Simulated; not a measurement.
The numbers below are computed, except where a source is named.
All-electron atom: Lr84+ in [Ar] 3d1 (the NIST ground configuration).

Code: a radial shooting solver on a logarithmic mesh with Libxc functionals. Model: Dirac Kohn-Sham, LB94 model potential, spin-unpolarised, spherical densities, finite nucleus; open shells fill j = l - 1/2 first; Fermi nuclear charge, rms radius 5.95 fm (estimated from 0.836 A^(1/3) + 0.57 fm).

Energy parts (eV):
part                   energy
kinetic            1089271.14
electron-nucleus  -1926244.97
Hartree              68861.28
(The LB94 potential has no energy functional, so no total or exchange-correlation energy is given.)

Orbitals (lengths in bohr, moments of r in powers of bohr; r(max) is where P^2 peaks):
orbital	occ.	eigenvalue (eV)	r(max)
1s1/2	2	-161584.4	0.006488
2s1/2	2	-37747.95	0.04030
2p1/2	2	-36934.87	0.02756
2p3/2	4	-29971.93	0.03798
3s1/2	2	-14699.39	0.1118
3p1/2	2	-14380.04	0.1020
3p3/2	4	-12524.94	0.1207
3d3/2	1	-12107.38	0.09047
3d5/2	0	-11736.03	0.09524
4s1/2	0	-7690.245	0.2272
4p1/2	0	-7554.125	0.2195
4p3/2	0	-6826.922	0.2465

The highest occupied level is 3d3/2 at -12107.4 eV. For comparison, the ionisation energy in NIST's Atomic Spectra Database is 12120 eV (theoretical). In exact Kohn-Sham theory the highest level is minus the ionisation energy, but local and semilocal functionals leave it too shallow, through self-interaction and a potential that decays too fast; potentials with the right tail come closer. The density falls to 0.001 e/bohr^3 at r = 0.42 bohr. Summed over all electrons, <r^2> = 0.1690 bohr^2, which gives a Langevin (diamagnetic) susceptibility term of -0.134 x 10^-6 cm^3/mol. The electron density at the nucleus is 1.562e+07 e/bohr^3.

Beside tabulated values, note that spin-unpolarised runs miss the spin-polarisation part of the exchange energy of open shells.

Timing: the calculation behind this took 0.1 s (wall time) on one thread (processor not recorded).
